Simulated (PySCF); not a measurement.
C4HF3O2.
Structure used (GFN2-xTB), in Å, numbered top down from 1:
```xyz
10
C4HF3O2 angstrom
O     -2.3915   -0.4177   -1.1748
C     -1.8960   -0.2612   -0.0968
O     -2.5530   -0.2390    1.0570
C     -0.4692   -0.0677    0.1092
C      0.7180    0.0827    0.2092
C      2.1598    0.2711    0.3583
F      2.5830    1.3689   -0.2796
F      2.8490   -0.7644   -0.1354
F      2.5138    0.4022    1.6433
H     -3.5050   -0.3704    0.9158
```

Vertical excitations from PySCF (density fitting, frozen core in the response, grid level 2 and gas phase unless stated; continuum runs use non-equilibrium linear response for the excitations) on a GFN2-xTB geometry. Reference run:

```json
{"settings": "PBE0/def2-SVPD, full TDDFT, 6 singlets", "S1, eV (f)": "4.80 (0.000)", "S2, eV (f)": "5.75 (0.000)", "S3, eV (f)": "6.05 (0.058)", "S4, eV (f)": "6.85 (0.000)", "S5, eV (f)": "7.12 (0.044)", "S6, eV (f)": "7.76 (0.203)", "T1, eV (Tamm–Dancoff)": "4.34", "mean α (au)": "58.2"}
```

**Question.** What do these settings give: wB97X/6-311G**, grid level 4, TDA, 25 singlets?

**Answer.** 
```json
{"settings": "wB97X/6-311G**, grid level 4, TDA, 25 singlets", "S1, eV (f)": "5.12 (0.000)", "S2, eV (f)": "6.01 (0.001)", "S3, eV (f)": "6.29 (0.040)", "S4, eV (f)": "6.89 (0.000)", "S5, eV (f)": "7.95 (0.050)", "S6, eV (f)": "9.00 (0.002)", "T1, eV (Tamm–Dancoff)": "4.67", "mean α (au)": "45.7"}
```

S1 moves by +0.32 eV; functional, basis and response scheme change together, so the shift can't be laid on one. States are counted by energy in each run and needn't keep their character from row to row.

All basis functions are spherical, in the Pople sets too.

**Question.** Give the leading configurations of S1 (H = HOMO, L = LUMO) and the HOMO–LUMO gap of each run.

**Answer.** 
```json
{"settings": "PBE0/def2-SVPD, full TDDFT, 6 singlets", "S1 configurations (weight)": "H→L 0.98", "S1 (eV)": "4.80", "orbital gap (eV)": "6.79", "S1 − gap (eV)": "-1.99"}
{"settings": "wB97X/6-311G**, grid level 4, TDA, 25 singlets", "S1 configurations (weight)": "H→L 0.94", "S1 (eV)": "5.12", "orbital gap (eV)": "11.51", "S1 − gap (eV)": "-6.39"}
```

One conformer stands for the species.

Time and hardware: of two timed runs behind this (inputs of 10 atoms), the shorter took 21 s of wall time and the longer 30 s, on one thread of AMD EPYC 9R14. For example: TDDFT PBE0/def2-SVPD, 21 s. The hosts were shared with other jobs.
